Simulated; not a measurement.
Task: Species: the bohrium ion Bh2+. Configuration: [Rn] 5f14 6d4 7s1. Method: Dirac Kohn-Sham, PBE, spin-unpolarised, spherical densities, finite nucleus; open shells fill j = l - 1/2 first; Fermi nuclear charge, rms radius 5.97 fm (estimated from 0.836 A^(1/3) + 0.57 fm); computed with a radial shooting solver on a logarithmic mesh with Libxc functionals. Some entries of the table are withheld. Estimate them.

| orbital | occ. | eigenvalue (Ry) | r(max) (bohr) | <1/r> (bohr^-1) |
|---|---|---|---|---|
| 1s1/2 | 2 | -12440.71 | (1) | 166.1 |
| 2s1/2 | 2 | -2473.271 | 0.03779 | 43.79 |
| 2p1/2 | 2 | -2404.170 | 0.02538 | 44.12 |
| 2p3/2 | 4 | -1787.485 | 0.03652 | 27.22 |
| 3s1/2 | 2 | -654.4496 | 0.1081 | 15.53 |
| 3p1/2 | 2 | -621.2187 | (2) | 15.52 |
| 3p3/2 | 4 | -473.6976 | (3) | 11.02 |
| 3d3/2 | 4 | -421.5866 | 0.09142 | 10.92 |
| 3d5/2 | 6 | -394.9579 | 0.09685 | 10.19 |
| 4s1/2 | 2 | -182.4477 | 0.2393 | 6.637 |
| 4p1/2 | 2 | -166.4761 | 0.2338 | 6.548 |
| 4p3/2 | 4 | -125.2406 | 0.2739 | 5.015 |
| 4d3/2 | 4 | (4) | 0.2601 | 4.846 |
| 4d5/2 | 6 | (5) | 0.2707 | 4.585 |
| 4f5/2 | 6 | -60.41313 | 0.2230 | 4.362 |
| 4f7/2 | 8 | -58.40323 | 0.2275 | 4.265 |
| 5s1/2 | 2 | -45.65650 | 0.4805 | 3.047 |
| 5p1/2 | 2 | -38.73223 | 0.4868 | 2.941 |
| 5p3/2 | 4 | -27.40235 | 0.5641 | 2.346 |
| 5d3/2 | 4 | -17.29790 | (6) | 2.134 |
| 5d5/2 | 6 | -15.65658 | (7) | 2.026 |
| 6s1/2 | 2 | -8.40635 | 0.9785 | 1.306 |
| 6p1/2 | 2 | -6.12060 | 1.040 | 1.188 |
| 5f5/2 | 6 | -4.08643 | 0.6805 | 1.596 |
| 6p3/2 | 4 | -4.08389 | 1.246 | 0.9314 |
| 5f7/2 | 8 | -3.78624 | 0.6946 | 1.551 |
| 7s1/2 | 1 | -1.64824 | 2.322 | 0.4897 |
| 6d3/2 | 4 | -1.63249 | 1.576 | 0.6655 |
| 6d5/2 | 0 | -1.48934 | 1.671 | 0.6219 |

Result: 
(1) 1s1/2 r(max) (bohr): 0.005945
(2) 3p1/2 r(max) (bohr): 0.09875
(3) 3p3/2 r(max) (bohr): 0.1204
(4) 4d3/2 eigenvalue (Ry): -100.2597
(5) 4d5/2 eigenvalue (Ry): -93.28688
(6) 5d3/2 r(max) (bohr): 0.5883
(7) 5d5/2 r(max) (bohr): 0.6112

The calculation behind this took 0.17 s of wall time on one thread (processor not recorded).
